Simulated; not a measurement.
C2H5NSi can be A, `[SiH3]C1=NC1`, or B, `C[SiH]1C=N1`.

Isolated molecules relaxed with PBE0-D4/def2-TZVP; ΔE leaves out vibrations. CCSD(T)/CBS is the MP2 limit (def2-TZVPP, def2-QZVPP) plus CCSD(T) − MP2 in def2-TZVPP, frozen cores. DFT in def2-TZVPP. B3LYP here is the variant with VWN-RPA as its local correlation; programs differ in this.

Task: Which isomer does CCSD(T)/CBS put lower? Give the gap. (An estimate is asked.)

Result: The calculation gave: B, by 23.8 kcal/mol.

Task: Give E(B) − E(A) in kcal/mol with CCSD(T)/def2-SVP, PBE-D4, B3LYP, PBE0-D4, MP2/def2-TZVPP, B3LYP-D4, HF/def2-TZVPP. (Best estimate.)

Result: the program gave: CCSD(T)/def2-SVP -16.5, PBE-D4 -23.2, B3LYP -22.7, PBE0-D4 -23.7, MP2/def2-TZVPP -22.9, B3LYP-D4 -22.9, HF/def2-TZVPP -20.9. None reverses the order clearly.

Task: Does the order hold for the free energy at 298.15 K (harmonic terms from PBE0-D4)? (An estimate is asked.)

Result: Computed: Yes: G(B) − G(A) = -21.4 kcal/mol.

Largest T1 diagnostic: 0.014.

From BLYP to BHLYP (50 % exact exchange), in def2-TZVPP and without D4, E(B) − E(A) moves by −1.1 kcal/mol. Leaving LDA and LC-ωPBE aside and taking each functional with its dispersion term where it has one, the values, not all of them listed here, spread over 2.9 kcal/mol, from B97M-V to ωB97X-V. LDA lies −1.8 kcal/mol from PBE without D4.

Wall-clock times of runs on species here (9 atoms): PBE-D4/def2-TZVPP single point (2 runs), 1.5 to 2.3 s each; CCSD(T)/def2-SVP single point (2 runs), 1.8 to 2.3 s each; MP2/def2-QZVPP single point (2 runs), 14 to 16 s each; PBE0-D4/def2-TZVP vibrational analysis (2 runs), 68 to 94 s each. They ran on 2 threads of Intel Xeon 6975P-C or Intel Xeon at 2.6 GHz. The hosts were shared, so the times are rough. The program was a development build.
